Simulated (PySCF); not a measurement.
Computed magnetic data of one metal complex (SC-NEVPT2 in the d shell, PySCF, with spin-orbit coupling):

```tsv
T / K	χT / cm³ K mol⁻¹	μeff / μB
2	1.834	3.83
5	1.834	3.83
10	1.834	3.83
20	1.835	3.83
30	1.835	3.83
50	1.835	3.83
75	1.835	3.83
100	1.836	3.83
150	1.837	3.83
200	1.837	3.83
250	1.838	3.83
300	1.839	3.83
```

Powder magnetisation at 2 K: 0.80 μB at 0.5 T, 1.47 μB at 1 T, 2.29 μB at 2 T, 2.66 μB at 3 T, 2.89 μB at 5 T, 2.95 μB at 7 T.

Which of these complexes, all computed at model or optimised geometries, gave the data?
A. [Co(SH)4]2- (d7, tetrahedral)
B. [Mo(CN)6]3- (d3, octahedral)
C. [Co(NCH)6]2+ (d7, octahedral)
D. [CrF5]2- (d3, square pyramidal)

B. [Mo(CN)6]3- (d3, octahedral) has NEVPT2: 2S+1 = 4, 3.83 μB at 300 K, 3.83 μB at 10 K, 2.95 μB at 7 T. The others: [CrF5]2- (d3, square pyramidal) has NEVPT2: 2S+1 = 4, 3.82 μB at 300 K, 3.77 μB at 10 K, 2.87 μB at 7 T; [Co(SH)4]2- (d7, tetrahedral) has NEVPT2: 2S+1 = 4, 4.66 μB at 300 K, 4.04 μB at 10 K, 2.48 μB at 7 T; [Co(NCH)6]2+ (d7, octahedral) has NEVPT2: 2S+1 = 4, 5.31 μB at 300 K, 3.93 μB at 10 K, 2.33 μB at 7 T.

The d shell alone is too small an active space for [Mo(CN)6]3- (an active orbital has only 0.55 squared overlap with the free ion's shell): its levels, fitted parameters, g values and moments show what this model gives and aren't sound predictions.

Cost: 4 timed runs behind this (inputs of 6 to 19 atoms) needed 7.6 to 54 s of wall time each, on one thread of Arm Neoverse V1 or Arm Neoverse V2. The hosts were shared with other jobs.
